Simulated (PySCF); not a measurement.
C5H9BO2.
Z-matrix (Å and degrees, PBE0-D3(BJ)/def2-SVP geometry), rows numbered from 1:
```
C 
C   1  1.5165
C   2  1.4980  1  114.75
C   3  1.4077  2  121.57  1   166.82
C   4  1.3878  3  116.66  2  -164.36
O   5  1.2718  4  123.97  3   -13.27
B   6  1.5246  5  117.99  4   -14.56
O   3  1.2709  2  117.15  1   -10.94
H   1  1.0985  2  111.14  3    57.41
H   1  1.0990  2  110.36  3   177.79
H   1  1.0995  2  111.22  3   -62.09
H   2  1.1062  1  110.80  3  -119.38
H   2  1.1022  1  111.82  3   123.94
H   4  1.0887  3  120.98  2     1.37
H   5  1.1006  4  120.55  3   162.95
H   7  1.2110  6  109.29  5   154.39
H   7  1.2245  6  107.94  5   -77.64
```

All values: PBE0/pcSseg-1 and B3LYP/def2-SVPD (PySCF, non-relativistic), on one gas-phase PBE0-D3(BJ)/def2-SVP geometry that isn't relaxed in the solvent. The solvent is an IEF-PCM continuum (van der Waals radii × 1.2). Only the electrostatic response of the medium enters.

Gas phase at PBE0/pcSseg-1: HOMO -7.00 eV, LUMO -2.05 eV, dipole 4.97 D.

**Question.** What does the continuum do to the energy, the frontier levels and the dipole at PBE0/pcSseg-1 in benzene and chloroform?

**Answer.** 
```tsv
solvent	ε	E(solvent) − E(gas) (kcal/mol)	polarisation term (kcal/mol)	distortion of the solute (kcal/mol)	HOMO (eV)	LUMO (eV)	dipole (D)
benzene	2.271	-3.11	-3.43	0.32	-7.06	-1.98	5.64
chloroform	4.711	-4.98	-5.81	0.83	-7.09	-1.95	6.06
```

The polarisation term is half the interaction of the solute with the surface charges that it induces; the rest is the cost of distorting the solute's density. The sum is the electrostatic part of solvation alone. From benzene to chloroform the lowering changes by a factor 1.60, Onsager's factor (ε − 1)/(2ε + 1) by 1.55 and ε itself by 2.1.

**Question.** Which radius a makes the point-dipole formula ΔE = −[(ε − 1)/(2ε + 1)]·μ²/a³ give the value in chloroform, with the gas-phase dipole?

**Answer.** μ = 1.954 au and |ΔE| = 0.00794 Eh give a = 2.94 Å; the farthest nucleus lies 3.48 Å from the centroid of the nuclei, so such a sphere wouldn't even hold the nuclei. The formula assumes a rigid point dipole at the centre of a sphere.

**Question.** Which Hirshfeld charges (PBE0/pcSseg-1) respond most in benzene (means over atoms taken as equivalent)?

**Answer.** 
```tsv
atoms	environment	gas (e)	solvent (e)	change
O6	oxygen bonded to B and C	-0.115	-0.124	-0.009
H15	hydrogen on carbon	+0.071	+0.078	+0.007
H14	vinylic hydrogen	+0.052	+0.059	+0.007
O8	boron-bound oxygen	-0.093	-0.100	-0.007
H16/H17	B–H hydrogen	-0.102	-0.108	-0.006
B7	four-coordinate boron	+0.045	+0.040	-0.005
H12/H13	methylene hydrogen	+0.057	+0.062	+0.005
C4	alkene CH carbon	-0.121	-0.117	+0.004
C3	vinylic carbon bearing oxygen	+0.171	+0.174	+0.003
C5	carbon bonded to C, O and H	+0.117	+0.119	+0.002
C2	allylic carbon	-0.060	-0.058	+0.002
C1	methyl carbon	-0.114	-0.114	0.000
```

**Question.** How do the nuclear quadrupole coupling constants eQVzz/h respond in benzene?

**Answer.** 
| nucleus | Q (barn) | gas (MHz) | solvent (MHz) | η gas | η solvent |
| --- | --- | --- | --- | --- | --- |
| 17O at O6 | -0.0256 | -7.25 | -7.30 | 0.67 | 0.60 |
| 11B at B7 | 0.04059 | -2.69 | -2.58 | 0.78 | 0.79 |
| 17O at O8 | -0.0256 | -7.10 | -7.15 | 0.80 | 0.75 |

Gas phase at B3LYP/def2-SVPD: HOMO -6.82 eV, LUMO -2.32 eV, dipole 4.94 D.

**Question.** What does the continuum do to the energy, the frontier levels and the dipole at B3LYP/def2-SVPD in benzene?

**Answer.** 
| solvent | ε | E(solvent) − E(gas) (kcal/mol) | polarisation term (kcal/mol) | distortion of the solute (kcal/mol) | HOMO (eV) | LUMO (eV) | dipole (D) |
| --- | --- | --- | --- | --- | --- | --- | --- |
| benzene | 2.271 | -3.00 | -3.33 | 0.33 | -6.86 | -2.23 | 5.65 |

**Question.** How does the static polarisability (B3LYP/def2-SVPD, frozen core, with the continuum's full static response) change?

**Answer.** 
| medium | isotropic (au) | principal values (au) | ⟨r²⟩ of the electrons (bohr²) |
| --- | --- | --- | --- |
| gas | 83.3 | 62.0, 85.9, 102.0 | 1027.1 |
| benzene | 94.8 | 70.2, 98.2, 116.0 | 1027.1 |

The isotropic value in benzene is 1.14 times the gas-phase one; no cavity-field correction is applied. ⟨r²⟩ is taken about the centre of nuclear charge.

Wall-clock times with 17 atoms in the input: PBE0/pcSseg-1 NMR shielding (3 runs), 19 to 28 s each; TDDFT B3LYP/def2-SVPD (2 runs), 33 s to 1.9 min each. They ran on one thread of Arm Neoverse V2. The times give a sense of scale, and aren't a controlled comparison. The hosts were shared, so the times are rough.
